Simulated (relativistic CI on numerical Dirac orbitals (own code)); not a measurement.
**Calculated levels, Es⁴³⁺**

Computed by Dirac-Coulomb-Breit CI, orbitals from a KLI potential per configuration, model QED (radiative potential, 1s self-energy scaled to tabulated hydrogen-like ionisation energies), unscaled Slater integrals (own radial code, finite nucleus).

CI space (outside the closed core [Ar] 3d10): 4s²4p⁶4d¹⁰4f¹⁰, 4s²4p⁶4d⁹4f¹¹, 4s²4p⁶4d¹⁰4f⁹5s, 4s²4p⁶4d⁸4f¹², 4s²4p⁶4d¹⁰4f⁸5s², 4s²4p⁶4d¹⁰4f⁹5p, 4s²4p⁵4d¹⁰4f¹¹, 4s²4p⁶4d¹⁰4f⁸5s5p, 4s²4p⁶4d⁹4f¹⁰5s, 4s²4p⁴4d¹⁰4f¹², 4s4p⁶4d¹⁰4f¹¹, 4s²4p⁵4d⁹4f¹², 4p⁶4d¹⁰4f¹², 4s4p⁶4d⁹4f¹², 4p⁶4d¹⁰4f¹¹5s, 4p⁶4d¹⁰4f¹¹5p. Levels of other configurations are missing.

The lowest level is 4s²4p⁶4d¹⁰4f¹⁰ ⁵I8, with 56 % of that term; Hund's rules for 4s²4p⁶4d¹⁰4f¹⁰ give ⁵I with J = 8, in agreement.

```csv
No.,Configuration,Term,J,E (cm⁻¹),%,Next component (%),jj configuration (%)
1,4s²4p⁶4d¹⁰4f¹⁰,⁵I,8,0,56,35 ³K,4f7/2^4 (95)
2,4s²4p⁶4d¹⁰4f¹⁰,³G,5,52924,47,19 ⁵F,4f7/2^4 (96)
3,4s²4p⁶4d¹⁰4f¹⁰,³D,2,60998,29,24 ³P,4f7/2^4 (99)
4,4s²4p⁶4d¹⁰4f¹⁰,³H,6,86849,48,25 ⁵G,4f7/2^4 (87)
5,4s²4p⁶4d¹⁰4f¹⁰,³F,4,100852,50,19 ⁵F,4f7/2^4 (91)
6,4s²4p⁶4d¹⁰4f¹⁰,³F,4,108539,37,25 ¹G,4f7/2^4 (92)
7,4s²4p⁶4d¹⁰4f¹⁰,⁵I,7,141014,77,20 ³K,4f5/2^5 4f7/2^5 (96)
8,4s²4p⁶4d¹⁰4f¹⁰,¹D,2,147441,28,20 ³P,4f7/2^4 (82)
9,4s²4p⁶4d¹⁰4f¹⁰,⁵I,8,173288,35,23 ¹L,4f5/2^5 4f7/2^5 (92)
10,4s²4p⁶4d¹⁰4f¹⁰,⁵F,5,190071,37,26 ³H,4f5/2^5 4f7/2^5 (94)
11,4s²4p⁶4d¹⁰4f¹⁰,³G,4,193731,37,26 ⁵F,4f5/2^5 4f7/2^5 (97)
12,4s²4p⁶4d¹⁰4f¹⁰,⁵G,6,198097,45,25 ⁵I,4f5/2^5 4f7/2^5 (89)
13,4s²4p⁶4d¹⁰4f¹⁰,⁵F,3,203656,44,30 ³D,4f5/2^5 4f7/2^5 (98)
14,4s²4p⁶4d¹⁰4f¹⁰,³D,1,204338,53,27 ⁵F,4f5/2^5 4f7/2^5 (99)
15,4s²4p⁶4d¹⁰4f¹⁰,⁵S,2,207141,35,32 ³F,4f5/2^5 4f7/2^5 (95)
16,4s²4p⁶4d¹⁰4f¹⁰,³L,9,208584,80,20 ³M,4f5/2^5 4f7/2^5 (100)
17,4s²4p⁶4d¹⁰4f¹⁰,⁵G,5,220592,48,24 ⁵F,4f5/2^5 4f7/2^5 (91)
18,4s²4p⁶4d¹⁰4f¹⁰,³P,0,224176,55,23 ⁵D,4f7/2^4 (77)
19,4s²4p⁶4d¹⁰4f¹⁰,³I,7,225803,47,24 ³K,4f5/2^5 4f7/2^5 (95)
20,4s²4p⁶4d¹⁰4f¹⁰,³F,3,234693,43,29 ⁵G,4f5/2^5 4f7/2^5 (96)
21,4s²4p⁶4d¹⁰4f¹⁰,⁵D,4,234884,32,14 ³H,4f5/2^5 4f7/2^5 (90)
22,4s²4p⁶4d¹⁰4f¹⁰,³M,10,235304,85,15 ¹N,4f5/2^5 4f7/2^5 (97)
23,4s²4p⁶4d¹⁰4f¹⁰,¹I,6,250529,30,28 ³H,4f5/2^5 4f7/2^5 (94)
24,4s²4p⁶4d¹⁰4f¹⁰,³G,5,256205,25,23 ³I,4f5/2^5 4f7/2^5 (93)
25,4s²4p⁶4d¹⁰4f¹⁰,⁵D,3,261535,40,35 ³F,4f5/2^5 4f7/2^5 (94)
26,4s²4p⁶4d¹⁰4f¹⁰,³H,4,267581,35,32 ¹G,4f5/2^5 4f7/2^5 (96)
27,4s²4p⁶4d¹⁰4f¹⁰,³I,6,269431,28,28 ³H,4f5/2^5 4f7/2^5 (86)
28,4s²4p⁶4d¹⁰4f¹⁰,¹D,2,269717,25,24 ³P,4f5/2^5 4f7/2^5 (87)
29,4s²4p⁶4d¹⁰4f¹⁰,¹L,8,276871,40,34 ³K,4f5/2^5 4f7/2^5 (90)
30,4s²4p⁶4d¹⁰4f¹⁰,¹K,7,293885,42,31 ³K,4f5/2^5 4f7/2^5 (90)
31,4s²4p⁶4d¹⁰4f¹⁰,⁵D,1,297342,44,44 ³P,4f5/2^5 4f7/2^5 (88)
32,4s²4p⁶4d¹⁰4f¹⁰,³F,2,300089,58,11 ¹D,4f5/2^5 4f7/2^5 (88)
33,4s²4p⁶4d¹⁰4f¹⁰,¹G,4,306066,32,28 ³G,4f5/2^5 4f7/2^5 (85)
34,4s²4p⁶4d¹⁰4f¹⁰,³G,3,306099,41,34 ³F,4f5/2^5 4f7/2^5 (88)
35,4s²4p⁶4d¹⁰4f¹⁰,⁵I,6,307951,57,29 ³H,4f5/2^4 4f7/2^6 (92)
36,4s²4p⁶4d¹⁰4f¹⁰,³H,5,318733,43,23 ³G,4f5/2^5 4f7/2^5 (86)
37,4s²4p⁶4d¹⁰4f¹⁰,⁵I,5,336322,30,26 ³G,4f5/2^4 4f7/2^6 (85)
38,4s²4p⁶4d¹⁰4f¹⁰,⁵I,4,346539,30,23 ¹G,4f5/2^4 4f7/2^6 (89)
39,4s²4p⁶4d¹⁰4f¹⁰,⁵F,2,348578,63,28 ¹D,4f5/2^4 4f7/2^6 (96)
40,4s²4p⁶4d¹⁰4f¹⁰,³K,8,349981,37,35 ³M,4f5/2^4 4f7/2^6 (96)
41,4s²4p⁶4d¹⁰4f¹⁰,³I,7,350493,39,25 ³K,4f5/2^4 4f7/2^6 (88)
42,4s²4p⁶4d¹⁰4f¹⁰,³G,3,358802,35,22 ⁵F,4f5/2^4 4f7/2^6 (93)
43,4s²4p⁶4d¹⁰4f¹⁰,³P,1,363578,49,31 ⁵F,4f5/2^4 4f7/2^6 (86)
44,4s²4p⁶4d¹⁰4f¹⁰,⁵G,4,366593,27,19 ³F,4f5/2^4 4f7/2^6 (63)
45,4s²4p⁶4d¹⁰4f¹⁰,³P,0,366930,88,10 ⁵D,4f5/2^4 4f7/2^6 (71)
46,4s²4p⁶4d¹⁰4f¹⁰,⁵S,2,367955,32,21 ¹D,4f5/2^4 4f7/2^6 (93)
47,4s²4p⁶4d¹⁰4f¹⁰,³M,9,375364,80,20 ³L,4f5/2^4 4f7/2^6 (100)
48,4s²4p⁶4d¹⁰4f¹⁰,⁵G,4,376048,36,30 ³G,4f5/2^4 4f7/2^6 (90)
49,4s²4p⁶4d¹⁰4f¹⁰,³K,6,376200,38,30 ³I,4f5/2^4 4f7/2^6 (50)
50,4s²4p⁶4d¹⁰4f¹⁰,³F,4,383541,40,34 ³G,4f5/2^4 4f7/2^6 (50)
51,4s²4p⁶4d¹⁰4f¹⁰,³H,6,389303,42,26 ³I,4f5/2^4 4f7/2^6 (54)
52,4s²4p⁶4d¹⁰4f¹⁰,³F,2,390982,31,22 ³D,4f5/2^4 4f7/2^6 (85)
53,4s²4p⁶4d¹⁰4f¹⁰,³F,3,391319,47,29 ³G,4f5/2^5 4f7/2^5 (89)
54,4s²4p⁶4d¹⁰4f¹⁰,¹L,8,393743,41,30 ³K,4f5/2^4 4f7/2^6 (90)
55,4s²4p⁶4d¹⁰4f¹⁰,⁵D,3,394885,40,18 ³F,4f5/2^4 4f7/2^6 (93)
56,4s²4p⁶4d¹⁰4f¹⁰,³I,5,396478,39,34 ³H,4f5/2^4 4f7/2^6 (81)
57,4s²4p⁶4d¹⁰4f¹⁰,³K,7,399341,42,33 ³L,4f5/2^4 4f7/2^6 (89)
58,4s²4p⁶4d¹⁰4f¹⁰,³D,2,406842,36,27 ³F,4f5/2^5 4f7/2^5 (66)
59,4s²4p⁶4d¹⁰4f¹⁰,¹I,6,414270,37,34 ³I,4f5/2^4 4f7/2^6 (87)
60,4s²4p⁶4d¹⁰4f¹⁰,³G,5,420024,29,29 ³H,4f5/2^4 4f7/2^6 (51)
61,4s²4p⁶4d¹⁰4f¹⁰,³D,1,420382,50,47 ³P,4f5/2^5 4f7/2^5 (88)
62,4s²4p⁶4d¹⁰4f¹⁰,³F,4,424609,39,37 ³H,4f5/2^4 4f7/2^6 (94)
63,4s²4p⁶4d¹⁰4f¹⁰,³H,5,430243,56,21 ¹H,4f5/2^4 4f7/2^6 (57)
64,4s²4p⁶4d¹⁰4f¹⁰,¹N,10,431274,85,15 ³M,4f5/2^4 4f7/2^6 (97)
65,4s²4p⁶4d¹⁰4f¹⁰,⁵D,2,432598,40,32 ³P,4f5/2^4 4f7/2^6 (91)
66,4s²4p⁶4d¹⁰4f¹⁰,³P,0,435405,75,21 ⁵D,4f5/2^5 4f7/2^5 (46)
67,4s²4p⁶4d¹⁰4f¹⁰,³F,3,439120,53,33 ³G,4f5/2^4 4f7/2^6 (88)
68,4s²4p⁶4d¹⁰4f¹⁰,³K,6,448163,51,36 ³H,4f5/2^4 4f7/2^6 (96)
69,4s²4p⁶4d¹⁰4f¹⁰,¹L,8,450221,49,33 ³K,4f5/2^4 4f7/2^6 (92)
70,4s²4p⁶4d¹⁰4f¹⁰,³H,4,453210,42,35 ³G,4f5/2^4 4f7/2^6 (96)
```

Energies count from the lowest computed level. Filled j subshells are mostly left out of the jj labels.

The mean weight of the leading LS term, summed over parents, in these 70 levels is 45 %, and that of the leading jj configuration (from the same eigenvectors) 87 %, so jj coupling describes them better and the LS labels are nominal.

At this charge energies of transitions that change n are usually good to better than 1 %, and those within a shell (Δn = 0) to a few per cent.

LS names give the leading component of a level, which can be under half, so a name can repeat, a term be missing and a line seem to break the LS rules.

Run time: the run behind this took 18 s on one thread (processor not recorded).
